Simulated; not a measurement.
Species: Cf21+. Configuration: [Xe] 4f14 5d9 (the NIST ground configuration). Calculated with a radial shooting solver on a logarithmic mesh with Libxc functionals: Dirac Kohn-Sham, exchange-only PBE, spin-unpolarised, spherical densities, finite nucleus; open shells fill j = l - 1/2 first; Fermi nuclear charge, rms radius 5.84 fm (estimated from 0.836 A^(1/3) + 0.57 fm).

Unscreened Slater integrals over Kohn-Sham orbitals (eV). Large and small components are both included.

| integral | value |
|---|---|
| F0(5d5/2,5d5/2) | 33.917 |
| F2(5d5/2,5d5/2) | 18.054 |
| F4(5d5/2,5d5/2) | 12.457 |
| F0(5d5/2,5d3/2) | 34.366 |
| F2(5d5/2,5d3/2) | 18.260 |
| G2(5d5/2,5d3/2) | 18.184 |
| G4(5d5/2,5d3/2) | 12.550 |
| F0(5d5/2,5p3/2) | 35.312 |
| F2(5d5/2,5p3/2) | 18.745 |
| G1(5d5/2,5p3/2) | 23.692 |
| G3(5d5/2,5p3/2) | 15.095 |
| F0(5d5/2,5p1/2) | 36.851 |
| G3(5d5/2,5p1/2) | 13.864 |
| F0(5d3/2,5d3/2) | 34.844 |
| F2(5d3/2,5d3/2) | 18.520 |
| F0(5d3/2,5p3/2) | 35.843 |
| F2(5d3/2,5p3/2) | 19.102 |
| G1(5d3/2,5p3/2) | 24.253 |
| G3(5d3/2,5p3/2) | 15.477 |
| F0(5d3/2,5p1/2) | 37.492 |
| G1(5d3/2,5p1/2) | 23.159 |
| F0(5p3/2,5p3/2) | 36.966 |
| F2(5p3/2,5p3/2) | 19.933 |
| F0(5p3/2,5p1/2) | 38.827 |
| G2(5p3/2,5p1/2) | 19.394 |
| F0(5p1/2,5p1/2) | 41.195 |

Cost: the calculation behind this took 0.16 s of wall time on one thread (processor not recorded).
